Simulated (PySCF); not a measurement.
## A parent and its derivatives

Method used: TDDFT B3LYP/def2-SVPD, vertical, gas phase, core orbitals frozen in the response (PySCF). Geometries: GFN2-xTB; one conformer of each isolated species. Triplets are in the Tamm–Dancoff approximation. 'Strongest' means the level of largest summed f among the lowest 8 singlets; it needn't be the same kind of state in each. Ions are computed without counter-ions or solvent.

Parent: `CCC1=CP1`, with lowest singlet excitation energy 5.15 eV, HOMO–LUMO gap 6.08 eV, mean static polarisability 72.5 au, oscillator strength of the strongest level 0.06, HOMO energy -6.34 eV. Its spectrum: 241 nm (f 0.010); 232 nm (f 0.012); 216 nm (f 0.007); 211 nm (f 0.012); 191 nm (f 0.059).

Question: Order the derivatives by their lowest singlet excitation, lowest first, with the shift from the parent.
A. phosphine turned into its P-ethylated cation: `CCC1=C[P@@H+]1CC`
B. phosphine turned into its sulfide: `CCC1=C[P@@H]1=S`
C. P protonated: `CCC1=C[PH2+]1`
D. phosphine turned into its oxide: `CCC1=C[P@@H]1=O`

Answer: B (shift -0.95 eV), D (shift -0.25 eV), C (shift +0.76 eV), A (shift +0.92 eV).

```tsv
change	SMILES	Δ S1 (eV)	Δ gap (eV)	Δ α (au)	Δ f (strongest)	Δ HOMO (eV)
phosphine turned into its oxide	CCC1=C[P@@H]1=O	-0.25	+0.06	-0.3	+0.03	-0.80
phosphine turned into its sulfide	CCC1=C[P@@H]1=S	-0.95	-0.86	+23.1	+0.04	+0.11
phosphine turned into its P-ethylated cation	CCC1=C[P@@H+]1CC	+0.92	+1.10	+16.9	+0.12	-6.58
P protonated	CCC1=C[PH2+]1	+0.76	+1.06	-8.7	+0.06	-7.27
```

S1 falls most with phosphine turned into its sulfide (-0.95 eV), and it rises most with phosphine turned into its P-ethylated cation (+0.92 eV). S1 is simply the lowest singlet of each species and needn't be the same kind of state throughout. Over these 4 changes the shifts of S1 and of the HOMO–LUMO gap correlate with r = 1.00.

Lowest levels of each derivative:
- `CCC1=C[P@@H]1=O`: 4.90 eV (f 0.002); 5.78 eV (f 0.000); 6.31 eV (f 0.003)
- `CCC1=C[P@@H]1=S`: 4.20 eV (f 0.002); 4.59 eV (f 0.000); 4.95 eV (f 0.005)
- `CCC1=C[P@@H+]1CC`: 6.07 eV (f 0.017); 6.24 eV (f 0.004); 6.68 eV (f 0.057)
- `CCC1=C[PH2+]1`: 5.91 eV (f 0.001); 6.53 eV (f 0.004); 6.70 eV (f 0.033)

Time and hardware: 5 timed runs behind this (TDDFT B3LYP/def2-SVPD; inputs of 12 to 19 atoms) took 16 to 53 s of wall time each (median 43 s), on one thread of Arm Neoverse V1 (where recorded). Some hosts were shared with other jobs, which can slow a run.
